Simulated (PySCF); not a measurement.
**Ionisation energy of Bk by level of theory**

Bk [Rn] 5f9 7s2 (high-spin determinant) → Bk⁺ [Rn] 5f9 7s1 (high-spin determinant), as a difference of total energies. Calculation: PySCF 2.14, in cc-pVDZ-X2C; scalar relativity by spin-free X2C-1e. Correlated levels: valence: [Xe] 4f14 5d10 frozen. The calculations carry no spin-orbit coupling.

```
           method  ionisation energy (eV)
              UHF                   4.992
    MP2 (valence)                   6.050
SCS-MP2 (valence)                   6.072
   CCSD (valence)                   5.907
CCSD(T) (valence)                   6.014
```

Task: How much does correlation contribute at CCSD(T) (valence)?

Result: 6.014 − (4.992) = 1.022 eV, measured against UHF.

Errors of the correlated levels include the incompleteness of this basis and the frozen core.

One determinant can mix LS terms or lose the atom's symmetry, so its energy needn't be that of a pure term.

For comparison: 6.198 eV (measured; NIST Atomic Spectra Database, ionization energies).
